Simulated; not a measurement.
Vertical singlet–triplet gap (eV) of eight silicon and germanium compounds: PBE beside PBE0, computed with an electronic-structure code for isolated molecules in the bases named; differences from unrounded values. The eight are the first of their class met in an unordered collection, after screening for sound electronic states; none was chosen by its value. Functionals give these values as differences of separate SCF runs (ΔSCF), EOM-CCSD as a root; each molecule has one DFT geometry for both levels.

```csv
molecule,basis,PBE0,PBE,difference
"CH8GeSi, SMILES [GeH3][SiH2]C",def2-SVPD,6.31,(withheld),(withheld)
"Si(Me)(OH)3 (CH6O3Si), SMILES C[Si](O)(O)O",def2-SVPD,7.33,(withheld),(withheld)
"CH10FNSi3, SMILES N[SiH2][Si@@H](F)C[SiH3]",def2-SVPD,5.31,4.84,-0.48
"CH7F2NSi2, SMILES N[Si@H](F)C[SiH2]F",def2-SVPD,6.74,6.45,-0.29
"C3H6N2Si, SMILES N#CC/C=N/[SiH3]",def2-SVPD,3.68,3.70,0.02
"C2H5FO2Si, SMILES [Si@@H](C)(F)C(=O)O",def2-SVPD,4.24,(withheld),(withheld)
"Ge(H)2(Et)(OH) (C2H8GeO), SMILES C[CH2][GeH2][OH]",def2-SVPD,6.15,5.67,-0.47
"Ge(H)2(vinyl)(NH2) (C2H7GeN), SMILES C=[CH][GeH2][NH2]",def2-SVPD,4.14,4.23,0.09
```

Question: Complete the blanks. (Estimate from the structure and the level; the computed values follow.)

Answer: 
- CH8GeSi, SMILES [GeH3][SiH2]C, PBE: 6.05
- CH8GeSi, SMILES [GeH3][SiH2]C, difference: -0.26
- C2H5FO2Si, SMILES [Si@@H](C)(F)C(=O)O, PBE: 4.24
- C2H5FO2Si, SMILES [Si@@H](C)(F)C(=O)O, difference: 0.00
- Si(Me)(OH)3 (CH6O3Si), SMILES C[Si](O)(O)O, PBE: 6.49
- Si(Me)(OH)3 (CH6O3Si), SMILES C[Si](O)(O)O, difference: -0.83

PBE lies below PBE0 in 5 and above it in 2 of the eight; the mean signed difference is -0.28 and the largest -0.83 eV.
